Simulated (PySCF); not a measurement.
Shifts of the heteroatoms

Bonds (- single, = double, # triple, : aromatic): C1-C2, C2-C3, C2-C4, C4:C5, C5:N6, N6:C7, C7-Si8, C7:C9, C9:P10, P10:C4. C1 carries H11, H12, H13; C2 carries H14; C3 carries H15, H16, H17; C5 carries H18; Si8 carries H19, H20, H21; C9 carries H22.

PySCF 2.14 calculation with coordinates at the GFN2-xTB level and GIAO PBE0/pcSseg-1 shieldings; non-relativistic Hamiltonian, isolated molecule, rapidly exchanging positions averaged, a single conformation.

**Question.** What are the ³¹P shifts?

**Answer.** 
| atoms | environment | σ (ppm) | δ (ppm) |
| --- | --- | --- | --- |
| P10 | phosphorus bonded to 2 C, in a 6-membered ring | 60.2 | 220.3 |

Shieldings were converted by a linear fit to measured shifts: ³¹P (scatter 18.1 ppm rms vs H3PO4, solution or neat liquid). Occasional misses reach two or three times the rms, and more in compound classes unlike the fitted ones.

On a 300 MHz spectrometer ³¹P resonates near 121.4 MHz, so 1 ppm is 121.4 Hz.

**Question.** Where does ²⁹Si resonate?

**Answer.** 
```tsv
atoms	environment	σ (ppm)	δ (ppm)
Si8	silicon bonded to C, 3 H	417.1	-62.9
```

Shieldings were converted by a linear fit to measured shifts: ²⁹Si (scatter 8.9 ppm rms, 25.8 ppm with the 6 outliers that the fit left out vs TMS, solution or neat liquid). Occasional misses reach two or three times the rms, and more in compound classes unlike the fitted ones.

On a 400 MHz spectrometer ²⁹Si resonates near 79.5 MHz, so 1 ppm is 79.5 Hz.

**Question.** Where does ¹⁵N resonate?

**Answer.** 
```csv
atoms,environment,σ (ppm),δ (ppm)
N6,pyridine-type ring nitrogen,-116.4,-40.8
```

Shieldings were converted by a linear fit to measured shifts: ¹⁵N: δ = -148.07 − 0.921σ (rms 6.3 ppm, 71 shifts vs CH3NO2, solution or neat liquid). Occasional misses reach two or three times the rms, and more in compound classes unlike the fitted ones.

On a 400 MHz spectrometer ¹⁵N resonates near 40.5 MHz, so 1 ppm is 40.5 Hz.

Run time: the PBE0/pcSseg-1 NMR shielding run behind this (22 atoms in its input) took 46 s on one thread of AMD EPYC 9R45, with a peak memory of 1.1 GiB. The host was shared with other jobs, which can slow a run.
